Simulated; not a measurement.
Results of a calculation; reference values are marked as such.
All-electron atom: Ac4.5+ in [Hg] 6p(up 2.25, down 2.25) (fractional occupations, a model configuration).

Level of theory: scalar-relativistic Kohn-Sham, PBE, spin-polarised, spherical densities, finite nucleus; Fermi nuclear charge, rms radius 5.6697 fm (a radial shooting solver on a logarithmic mesh with Libxc functionals).

Energy parts (hartree):
part                       energy
total                 -25687.4655
kinetic                29786.4934
electron-nucleus      -64531.8707
Hartree                 9501.2342
exchange-correlation    -443.3225

Orbitals (lengths in bohr, moments of r in powers of bohr; <r^-3> diverges for s and p1/2; r(max) is where P^2 peaks):
orbital	occ.	eigenvalue (hartree)	<r>	<r^-3>	r(max)	<1/r>
1s	2	-3933.369	0.01433	-	0.008618	115.7
2s	2	-727.5009	0.06021	-	0.05080	27.25
2p	6	-611.5593	0.05562	41300	0.04303	23.16
3s	2	-182.6007	0.1553	-	0.1435	10.07
3p	6	-150.1107	0.1588	9889	0.1455	8.909
3d	10	-120.3824	0.1442	1131	0.1188	8.297
4s	2	-46.54038	0.3378	-	0.3204	4.380
4p	6	-35.90683	0.3625	2551	0.3409	3.884
4d	10	-24.68496	0.3773	263.8	0.3445	3.507
4f	14	-12.61249	0.3786	57.70	0.3020	3.154
5s	2	-11.19115	0.7140	-	0.6740	1.943
5p	6	-7.97893	0.8037	572.2	0.7483	1.681
5d	10	-4.47802	0.9562	46.93	0.8557	1.377
6s	2	-2.95318	1.557	-	1.447	0.8418
6p	4.5	-2.14268	1.846	104.3	1.700	0.6976

The highest occupied level is 6p at -58.305 eV. The density falls to 0.001 e/bohr^3 at r = 3.46 bohr. The electron density at the nucleus is 5.31e+06 e/bohr^3 (large components only).

Run time: the calculation behind this took 0.37 s on one thread (processor not recorded).
